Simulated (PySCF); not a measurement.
## Mayer bond orders and bond lengths

Compound: C6H7F3P (charge +1).
Atom-mapped SMILES: `[F:1][C:2]([F:3])([F:4])[CH:5]1[CH:6]=[CH:7][PH2+:8][CH:9]=[CH:10]1` (hydrogens: H11 on C5; H12 on C6; H13 on C7; H14, H15 on P8; H16 on C9; H17 on C10)

Geometry (GFN2-xTB, Å), atoms numbered from 1 in this order:
```
atom  x, y, z in Å
F1    -0.766   -0.437   -1.587
C2    -1.700   -0.245   -0.617
F3    -2.390   -1.368   -0.515
F4    -2.505    0.715   -1.038
C5    -0.975    0.126    0.698
C6    -0.232    1.407    0.429
C7     0.942    1.456   -0.198
P8     1.760   -0.068   -0.636
C9     1.088   -1.270    0.497
C10   -0.102   -1.048    1.052
H11   -1.749    0.277    1.456
H12   -0.731    2.317    0.731
H13    1.443    2.391   -0.409
H14    1.621   -0.413   -1.960
H15    3.115    0.058   -0.422
H16    1.688   -2.135    0.747
H17   -0.516   -1.751    1.762
```

Bond orders from the PBE0/pcSseg-1 density (PySCF). Geometry: GFN2-xTB, one conformer, isolated ion.

Where do the orders between heavy atoms depart from those drawn in the SMILES?

The largest departure is 0.139, at C6–C7 (drawn double, 1.861) and C9–C10 (drawn double, 1.861).

Set the Mayer orders of the bonds beside their lengths.

```json
{"bond": "F1–C2", "drawn as": "single", "length (Å)": "1.359", "Mayer order": "0.925"}
{"bond": "C2–F3", "drawn as": "single", "length (Å)": "1.322", "Mayer order": "1.046"}
{"bond": "C2–F4", "drawn as": "single", "length (Å)": "1.322", "Mayer order": "1.046"}
{"bond": "C2–C5", "drawn as": "single", "length (Å)": "1.547", "Mayer order": "0.917"}
{"bond": "C5–C6", "drawn as": "single", "length (Å)": "1.505", "Mayer order": "1.020"}
{"bond": "C6–C7", "drawn as": "double", "length (Å)": "1.332", "Mayer order": "1.861"}
{"bond": "C7–P8", "drawn as": "single", "length (Å)": "1.784", "Mayer order": "1.002"}
{"bond": "P8–C9", "drawn as": "single", "length (Å)": "1.784", "Mayer order": "1.002"}
{"bond": "C9–C10", "drawn as": "double", "length (Å)": "1.332", "Mayer order": "1.861"}
{"bond": "C10–C5", "drawn as": "single", "length (Å)": "1.505", "Mayer order": "1.019"}
{"bond": "C5–H11", "drawn as": "single", "length (Å)": "1.094", "Mayer order": "0.908"}
{"bond": "C6–H12", "drawn as": "single", "length (Å)": "1.081", "Mayer order": "0.947"}
{"bond": "C7–H13", "drawn as": "single", "length (Å)": "1.082", "Mayer order": "0.920"}
{"bond": "P8–H14", "drawn as": "single", "length (Å)": "1.375", "Mayer order": "0.892"}
{"bond": "P8–H15", "drawn as": "single", "length (Å)": "1.378", "Mayer order": "0.916"}
{"bond": "C9–H16", "drawn as": "single", "length (Å)": "1.082", "Mayer order": "0.920"}
{"bond": "C10–H17", "drawn as": "single", "length (Å)": "1.081", "Mayer order": "0.947"}
```

By pair of heavy elements: C–F: lowest F1–C2 (0.925, 1.359 Å), highest C2–F3 and C2–F4 (1.046, 1.322 Å). C–C: lowest C2–C5 (0.917, 1.547 Å), highest C6–C7 and C9–C10 (1.861, 1.332 Å). C–P: all 2 within 0.02 of one another (1.002 to 1.002). Bonds named together lie within 0.004.

Sum the orders of all bonds at each heavy atom with more than one neighbour and set the sums beside the valence in the SMILES.

C2 3.934 (drawn 4), C5 3.864 (drawn 4), C6 3.828 (drawn 4), C7 3.783 (drawn 4), P8 3.812 (drawn 4), C9 3.783 (drawn 4), C10 3.827 (drawn 4). Orders between atoms that aren't bonded are not in these sums.

Mayer orders depend on the basis set.

The run behind these numbers computed NMR shieldings as well. Hardware: an Intel Xeon at 2.50 GHz with one thread, shared host with 64 logical CPUs at a one-minute load of 52. Cost: 2.0 min wall, 1.7 min CPU, 0.94 GiB resident at most.
